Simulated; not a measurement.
Isolated molecules relaxed with PBE0-D4/def2-TZVP; ΔE leaves out vibrations. CBS: MP2 limit from def2 TZ/QZ plus the TZ coupled-cluster correction, frozen cores. Double bonds are as drawn, so ΔE can hold a change between cis and trans. One conformer a species, not always the lowest.

Consider the formal exchange of groups at the Al–C bond: `[CH3][Al]([CH3])[Cl]` + `O/C(F)=N/[SiH3]` → `[CH3][Al]([SiH3])[Cl]` + `C/N=C(/O)F`.

`[CH3][Al]([CH3])[Cl]`:

Cartesian coordinates in Å:
```
C 0.483 1.383 -0.973
Al -0.504 0.233 0.243
C -0.015 -1.580 0.739
Cl -2.269 1.003 1.114
H 0.020 2.364 -1.089
H 1.509 1.530 -0.620
H 0.558 0.923 -1.964
H 0.123 -1.661 1.822
H 0.906 -1.913 0.254
H -0.812 -2.282 0.475
```

`O/C(F)=N/[SiH3]`:

```xyz
9

O    -0.772    2.331    0.146
C    -0.627    1.016    0.232
F    -1.674    0.544    0.900
N     0.310    0.344   -0.225
Si    0.606   -1.357   -0.176
H    -0.006    2.659   -0.341
H     1.907   -1.571    0.505
H     0.705   -1.840   -1.575
H    -0.450   -2.126    0.534
```

`[CH3][Al]([SiH3])[Cl]`:

Z-matrix (Å, degrees):
```
C
Al 1 1.942
H 1 1.095 2 110.6
H 1 1.095 2 110.6 3 -117.8
H 1 1.092 2 112.4 3 121.1
Si 2 2.450 1 124.8 3 58.9
Cl 2 2.111 1 118.4 3 -121.0
H 6 1.492 2 110.4 1 -59.1
H 6 1.488 2 112.9 1 179.9
H 6 1.492 2 110.4 1 58.8
```

`C/N=C(/O)F`:

Cartesian coordinates in Å:
```
C -0.401 1.052 -0.723
N -0.104 -0.331 -0.444
C 0.328 -0.681 0.669
O 0.630 -1.926 1.019
F 0.567 0.114 1.705
H -1.451 1.141 -1.013
H 0.196 1.381 -1.576
H -0.212 1.726 0.117
H 0.446 -2.475 0.246
```

```json
{"species": "`[CH3][Al]([CH3])[Cl]`", "CCSD(T)/CBS(def2) energy (Eh)": "-781.60331"}
{"species": "`O/C(F)=N/[SiH3]`", "CCSD(T)/CBS(def2) energy (Eh)": "-559.20990"}
{"species": "`[CH3][Al]([SiH3])[Cl]`", "CCSD(T)/CBS(def2) energy (Eh)": "-1032.60718"}
{"species": "`C/N=C(/O)F`", "CCSD(T)/CBS(def2) energy (Eh)": "-308.16083"}
```

(1) Work out ΔE.

Largest T1 diagnostic among the species: 0.013.

## Answers

(1) ΔE = (-1032.60718) + (-308.16083) − (-781.60331) − (-559.20990) = 0.04520 Eh = +1.23 eV.

Leaving LDA and LC-ωPBE aside and taking each functional with its dispersion term where it has one, the values, not all of them listed here, spread over 0.28 eV, from PBE-D4 to ωB97M-V. At CCSD(T), def2-SVP lies −0.24 eV from the extrapolated value and def2-TZVPP −0.03 eV.

Wall times of runs on species here (9 to 10 atoms): PBE-D4/def2-TZVPP single point (4 runs), 1.6 to 3.8 s each; PBE0-D4/def2-TZVPP single point (4 runs), 1.7 to 5 s each; CCSD(T)/def2-SVP single point (4 runs), 1.6 to 5.5 s each; wB97M-V/def2-TZVPP single point (4 runs), 6.5 to 18 s each; PBE0-D4/def2-TZVP relaxation (4 runs), 13 s to 2.5 min each; PBE0-D4/def2-TZVP vibrational analysis (4 runs), 76 s to 3.2 min each. They ran on 2 to 4 threads of AMD EPYC 7B13 (where recorded). Some hosts were shared, so the times are rough. The program was a development build.
